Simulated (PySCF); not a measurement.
## Telling isomers of C₄H₁₁BO₂ apart by NMR

Theoretical values (PySCF 2.14): PBE0-D3(BJ)/def2-SVP geometry, spin–spin couplings from B3LYP/pcJ-1 (spin–dipole term left out of most H,H and C,H couplings), σ from GIAO-PBE0/pcSseg-1. A single conformation, one averaged value for each set of equivalent atoms, no solvent, no relativistic terms.

δ = σ(ref) − σ, references computed at the same level: TMS for 1H (31.27 ppm) and 13C (184.41 ppm). Multiplet labels drop J under 1 Hz and among equivalent protons, and merge close values. Unscaled 3J(H,H) run several per cent high. Couplings to H on boron are left out. Carbons bonded to boron are broad in practice. Shifts are as computed. Against solution values, carbons near 30 ppm lie about +2 ppm off and those near 130 ppm about +5 ppm. Of 1309 compounds with measured shifts, 239 miss one by over three times the rms of a fit or turn the order of signals round; such compounds aren't used in these exercises. OH and NH positions are gas-phase values without hydrogen bonding to other molecules.

(1) Tabulate the signals of `CB(O)OC(C)C`, `COBOC(C)C`, `CC(C)(C)B(O)O` and their relative energies.

(2) What is the quickest way to tell COBOC(C)C from CC(C)(C)B(O)O?

(3) What is the quickest way to tell CB(O)OC(C)C from COBOC(C)C?

(4) What is the quickest way to tell CB(O)OC(C)C from CC(C)(C)B(O)O?

Results:

(1) 
```json
{"SMILES": "CB(O)OC(C)C", "carbon types": "1×CH 3×CH3", "δC": "65.3, 25.4, -1.1", "δH": "4.43 (sept, 1H), 3.44 (br s, 1H), 1.19 (d, 6H), 0.15 (s, 3H)", "E rel. (kcal/mol)": "2.4"}
{"SMILES": "COBOC(C)C", "carbon types": "1×CH 3×CH3", "δC": "70.2, 55.8, 23.9", "δH": "4.09 (br, 1H), 3.96 (sept, 1H), 3.72 (s, 3H), 1.36 (d, 6H)", "E rel. (kcal/mol)": "26.5"}
{"SMILES": "CC(C)(C)B(O)O", "carbon types": "1×C 3×CH3", "δC": "27.9, 17.6", "δH": "3.84 (br s, 2H), 0.94 (s, 9H)", "E rel. (kcal/mol)": "0.0"}
```

Energies are electronic energies at PBE0/pcSseg-1 on these geometries, without zero-point or thermal terms, each for the one conformer computed, which needn't be the lowest.

(2) Count the carbon signals: 3 against 2. The first has an sp3 CH bonded to O at 70.2 ppm, the second a fully substituted sp3 carbon bonded to B (C) at 17.6 ppm. Their most deshielded carbons lie at 70.2 and 27.9 ppm. In the proton spectra the most deshielded non-exchanging signals are 4.09 (br, 1H) and 0.94 (s, 9H).

(3) Both give the same number of carbon signals, with the same numbers of each carbon type, so the positions decide. The first has a methyl carbon bonded to B (CH3) at -1.1 ppm, the second a methyl carbon bonded to O (CH3) at 55.8 ppm. Their most deshielded carbons lie at 65.3 and 70.2 ppm.

(4) Count the carbon signals: 3 against 2. The first has an sp3 CH bonded to O at 65.3 ppm, the second a fully substituted sp3 carbon bonded to B (C) at 17.6 ppm. Their most deshielded carbons lie at 65.3 and 27.9 ppm. In the proton spectra the most deshielded non-exchanging signals are 4.43 (sept, J = 6.9 Hz, 1H) and 0.94 (s, 9H).

Wall time of the runs with 18 atoms in the input: PBE0/pcSseg-1 NMR shielding (3 runs), 29 to 39 s each; B3LYP/pcJ-1 indirect spin-spin coupling (3 runs), 98 s to 2.5 min each. They ran on one thread of various Arm Neoverse processors. The times give a sense of scale, and aren't a controlled comparison. The hosts were shared, so the times are rough.
